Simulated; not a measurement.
The gradient vanishes at this geometry of [Ge(OH)4]+ (point group Cs).

```xyz
9

O      1.0961     0.0707    -1.0932
Ge    -0.2042     0.3335     0.1597
O      0.0224     1.7575     1.0538
O     -1.8383     0.1254    -0.2796
O      0.7234    -1.0832     0.8393
H      0.9314    -0.5275    -1.8436
H      0.9200     1.9589     1.3476
H     -2.1091    -0.6442    -0.7920
H      0.4582    -1.9911     0.6079
```
Charge +1, spin multiplicity 2.

### Question
Minimum or saddle, according to PBE0/def2-TZVP, unrestricted?

### Answer
Minimum. Modes (cm⁻¹): 64, 162, 182, 209, 223, 265 (the lowest ones). Another start of this set ends 5.82 kcal/mol lower at this level (four-coordinate with largest angles of 128° and 111°; that end against this one: sorted bond angles differing by up to 9°; H–O–Ge–O torsions 24/29/79° against 26/43/46°; C2). At this point <S²> = 0.76.
